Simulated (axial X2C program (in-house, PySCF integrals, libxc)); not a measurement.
**Photoelectron levels of CaRa by EOM-IP-CCSD**

Computed with an axial X2C code built on PySCF integrals: two-component X2C with atomic mean-field Coulomb and Gaunt terms, Gaussian nuclei, basis Ra dyall-cv3z, Ca dyall-cv3z with contracted cores.

R = 4.531 Å (0.960 times 4.720 Å, the PBE0 minimum at charge 0 for the lowest determinant).

Vertical ionisation energies of CaRa to the states of CaRa⁺:

| Ω of CaRa⁺ | vertical IE (eV) | above lowest (cm⁻¹) | ionised spinor | one-hole weight |
| --- | --- | --- | --- | --- |
| 1/2 | 4.686 | 0 | 53% Ra sσ, 20% Ca sσ, 15% Ca pσ | 0.96 |
| 1/2 | 6.025 | 10796 | 62% Ca sσ, 28% Ra sσ | 0.74 |

This point took 28 s on 1 thread of Intel(R) Xeon(R) Platinum 8124M CPU @ 3.00GHz (Skylake/Cascade Lake), with other jobs on the host.

Reference electrons by ω block (each with its −ω partner): 1/2: 33, 3/2: 15, 5/2: 5, 7/2: 1. 20 electrons of CaRa correlated (inner shells frozen), 82 natural virtual spinors (a truncated set); levels can be off by some tenths of an eV. Roots sought by Ω: (1/2: 4, 3/2: 3, 5/2: 1); the list ends where they run out and leaves out roots under 60 % one-particle weight. The solver can skip a root, and states that need a further excitation, which the method places far too high, are missing though they may lie low or lowest. T1 of the reference 0.011 (Lee–Taylor). Number of frozen shells: Ra 5 s, 4 p, 3 d, 1 f; Ca 2 s, 1 p.
